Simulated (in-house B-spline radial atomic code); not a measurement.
# RPA and G0W0 on PBE: Mt V (Mt4+)

Configuration [Rn] 5f14 6d5, highest spin, mean-field start PBE. Computed with a B-spline radial code for spherical atoms: all electrons, scalar-relativistic (spin-free one-electron X2C), finite nucleus, each spin shell either full or empty, empty states to l = 9 with an (l + 1/2)⁻⁴ tail; G0W0 by contour deformation at full frequency.

Without the two-electron picture change, the correlation of inner shells comes somewhat too large for so heavy an element.

Command:
```bash
python run_gw.py task.json out
```
Settings (radii: box in bohr, nucleus in fm):
```
Z                        109
electrons                105
configuration            [Rn] 5f14 6d5
hamiltonian              x2c
method                   pbe,pbe
lmax                     9
rms_radius               6.01962
spin_polarised           True
box_radius               11.96
intervals                66
```

Time taken, with all properties: 14 s on 1 thread of Arm Neoverse V2, with other jobs on the host.

Energies (hartree):

```
                                     term         value
                         mean-field total  -43682.87552
Hartree-Fock functional on these orbitals  -43667.67580
                      direct second order       -11.641
                    second-order exchange        2.8144
                         SOSEX correction        2.6679
```

(1) What is the RPA correlation energy, and what remains with SOSEX?

Quasi-particle levels (eV):

```csv
level,occupied,mean field,Σx - vxc,Σc,QP weight,G0W0
6d up,yes,-47.57,-6.21,?,?,?
5f down,yes,-93.06,-14.04,3.51,0.890,-103.60
6p down,yes,-93.26,-8.96,0.08,0.904,-102.14
7s up,no,-45.10,6.11,-1.93,0.945,-40.92
```

G0W0 = mean field + (Σx - vxc) + Σc, with Σc (partial-wave tail included) taken at the quasi-particle energy. Only the outer levels were computed. Levels of low weight are left out.

(2) Where does G0W0 put 6d up?

## Answers

(1) RPA gives -10.287 hartree (-2.67 eV per electron); RPA + SOSEX gives -7.6188, and the second-order doubles -8.8269 hartree (no singles). SOSEX takes back 26 % of the RPA value.

(2) At -54.55 eV, with Σc = -0.77 eV and a quasi-particle weight of 0.904. The tabulated removal energy is 50 ± 1.9 eV (NIST, tabulated theory); the calculation leaves out spin-orbit coupling, Breit and QED terms, and what these don't explain is the method's own error.
